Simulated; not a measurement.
Consider the cleavage of the Si–Si bond: `B[SiH2][SiH2][SiH2]Cl` + `O[SiH2]O` → `O[SiH2]O[SiH2]Cl` + `B[SiH2][SiH3]`.

Calculated with an electronic-structure code (gas phase, PBE0-D4/def2-TZVP geometries, no zero-point term in ΔE). CCSD(T)/CBS adds triple-zeta CCSD(T) − MP2 to the extrapolated MP2 energy (def2 sets, frozen cores). DFT in def2-TZVPP. One conformer a species, not always the lowest. Close contacts that the SMILES don't draw, and that count in the energies: Cl···B 2.10 Å in `B[SiH2][SiH2][SiH2]Cl`.

`B[SiH2][SiH2][SiH2]Cl`:

Cartesian coordinates in Å:
```
B -0.409 1.083 1.478
Si -1.628 -0.025 0.315
Si -0.259 -0.663 -1.483
Si 1.823 -0.408 -0.442
Cl 1.314 -0.104 1.616
H 0.030 2.074 0.960
H -0.666 1.164 2.646
H -2.802 0.718 -0.228
H -2.126 -1.293 0.924
H -0.353 -2.060 -1.986
H -0.261 0.269 -2.644
H 2.746 -1.567 -0.365
H 2.592 0.812 -0.790
```

`O[SiH2]O`:

```xyz
7

O    -0.126   -1.385   -0.412
Si    0.335    0.035    0.271
O    -0.598    1.310   -0.175
H    -0.979   -1.744   -0.162
H     0.200   -0.004    1.746
H     1.737    0.206   -0.175
H    -0.570    1.583   -1.093
```

`O[SiH2]O[SiH2]Cl`:

Cartesian coordinates in Å:
```
O -1.691 -0.323 1.155
Si -1.105 -0.911 -0.254
O 0.493 -0.573 -0.440
Si 1.606 0.560 -0.133
Cl 0.668 2.345 0.306
H -1.756 0.629 1.252
H -1.249 -2.378 -0.183
H -1.818 -0.327 -1.416
H 2.416 0.195 1.046
H 2.436 0.782 -1.334
```

`B[SiH2][SiH3]`:

Z-matrix (Å, degrees):
```
Si
Si 1 2.356
B 1 1.988 2 102.8
H 1 1.490 2 107.3 3 -121.5
H 1 1.490 2 107.3 3 121.4
H 2 1.488 1 110.0 3 -178.7
H 2 1.487 1 110.4 3 61.4
H 2 1.487 1 110.5 3 -58.7
H 3 1.195 1 120.8 2 87.2
H 3 1.195 1 120.9 2 -87.0
```

Q: Is it downhill or uphill in electronic energy at CCSD(T)/CBS, and by how much? (Estimate.)

A: The calculation gave: Downhill: ΔE = -1.02 eV.

Q: What do these levels give: B97M-V, PBE-QIDH, BLYP, RPA@PBE/def2-TZVPP, SCS-MP2/def2-QZVPP, HF/CBS(def2)? (Best estimate.)

A: The calculation gave: B97M-V -1.04, PBE-QIDH -0.91, BLYP -1.12, RPA@PBE/def2-TZVPP -1.07, SCS-MP2/def2-QZVPP -1.19, HF/CBS(def2) -1.88 eV.

Q: What do rigid-rotor, harmonic-oscillator terms from PBE0-D4/def2-TZVP frequencies (298.15 K, 1 bar) make of the CCSD(T)/CBS value? (An estimate is asked.)

A: Computed: ΔZPE = -0.09 eV, ΔH = -1.08 eV, ΔS = 48 J/(mol·K), ΔG = -1.23 eV. Modes under 50 cm⁻¹ make the entropy rough.

Largest T1 diagnostic among the species: 0.014.

From BLYP to BHLYP (50 % exact exchange), in def2-TZVPP and without D4, ΔE moves by −0.24 eV. Leaving LDA and LC-ωPBE aside and taking each functional with its dispersion term where it has one, the values, not all of them listed here, spread over 0.66 eV, from BHLYP-D4 to PBE-D4. LDA lies +0.28 eV from PBE without D4. In def2-TZVPP, CCSD(T) changes the Hartree–Fock value by +0.81 eV (the triples alone add +0.13 eV) and MP2 changes it by +0.83 eV.

Wall-clock times of runs on species here (7 to 13 atoms): PBE-D4/def2-TZVPP single point (4 runs), 0.95 to 4.2 s each; BHLYP-D4/def2-TZVPP single point (4 runs), 1.1 to 6 s each; PBE0-D4/def2-TZVPP single point (4 runs), 0.9 to 6.5 s each; MP2/def2-QZVPP single point (4 runs), 4.9 to 35 s each; PBE0-D4/def2-TZVP relaxation (4 runs), 6 s to 1.7 min each; PBE0-D4/def2-TZVP vibrational analysis (4 runs), 27 s to 4.8 min each. They ran on 2 to 4 threads of Arm Neoverse V1 or Intel Xeon Platinum 8259CL (where recorded). Some hosts were shared, and the program was a development build.
